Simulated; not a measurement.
cis-HfMe2(amdMe)2 (C₁₀H₂₄HfN₄). Charge 0, multiplicity 1. Geometry PBE-D4/def2-SVP; atoms count from 1.

Cartesian coordinates in Å:
```
Hf -0.3284 0.5389 0.3566
C -2.5206 0.7237 0.9110
H -3.0337 -0.2569 1.0448
H -3.1207 1.2962 0.1662
H -2.6245 1.2640 1.8819
C 0.2334 2.6905 0.6678
H -0.1476 3.0562 1.6492
H -0.1810 3.3664 -0.1150
H 1.3380 2.8400 0.6677
N -1.1567 -0.3512 -1.5432
C -2.3995 -0.8938 -2.0308
C -0.2941 0.2992 -2.3467
C -0.5346 0.4670 -3.8273
N 0.7395 0.8069 -1.6732
C 1.7443 1.6507 -2.2672
H -3.0738 -0.1271 -2.4833
H -2.9547 -1.3538 -1.1911
H -2.2453 -1.6872 -2.7992
H -1.4214 1.1130 -3.9958
H -0.7595 -0.5116 -4.2970
H 0.3291 0.9217 -4.3442
H 2.5458 1.8428 -1.5264
H 1.3564 2.6482 -2.5860
H 2.2301 1.1845 -3.1561
N 0.0211 -0.3411 2.3945
C -0.5042 -0.3189 3.7360
C 0.9699 -1.2059 1.9935
C 1.6170 -2.1987 2.9248
N 1.2389 -1.0800 0.6919
C 2.2007 -1.8678 -0.0326
H -0.9516 -1.2933 4.0466
H -1.3060 0.4416 3.8035
H 0.2665 -0.0545 4.4989
H 0.8616 -2.9290 3.2838
H 2.0141 -1.6842 3.8234
H 2.4377 -2.7546 2.4374
H 2.2568 -1.4856 -1.0707
H 1.9284 -2.9486 -0.0906
H 3.2286 -1.8078 0.3968
```

In the def2 sets Hf takes a core potential; there is no spin–orbit coupling. Single mean-field runs in def2-TZVP are fitted with def2-universal-jkfit.

Question: Estimate the Mulliken populations of the heavy atoms from the PBE0/def2-TZVP orbitals of the program.

Answer: 
| atom | charge (e) | d electrons |
| --- | --- | --- |
| Hf1 | 1.25 | 1.73 |
| C2 | -0.79 | – |
| C6 | -0.76 | – |
| N10 | -0.33 | – |
| C11 | -0.31 | – |
| C12 | 0.29 | – |
| C13 | -0.41 | – |
| N14 | -0.35 | – |
| C15 | -0.33 | – |
| N25 | -0.36 | – |
| C26 | -0.32 | – |
| C27 | 0.30 | – |
| C28 | -0.43 | – |
| N29 | -0.33 | – |
| C30 | -0.35 | – |
Mulliken values and Mayer orders depend strongly on the basis.

Question: And the Mayer bond orders between bonded heavy atoms (over 0.3)?

Answer: Hf1–C2 0.82 (2.27 Å); Hf1–C6 0.88 (2.25 Å); Hf1–N10 0.63 (2.26 Å); Hf1–N14 0.53 (2.31 Å); Hf1–N25 0.61 (2.25 Å); Hf1–N29 0.58 (2.28 Å); N10–C11 0.97 (1.44 Å); N10–C12 1.34 (1.35 Å); C12–C13 0.98 (1.51 Å); C12–N14 1.39 (1.33 Å); N14–C15 0.95 (1.44 Å); N25–C26 0.97 (1.44 Å); N25–C27 1.35 (1.34 Å); C27–C28 0.97 (1.51 Å); C27–N29 1.37 (1.34 Å); N29–C30 0.95 (1.44 Å).
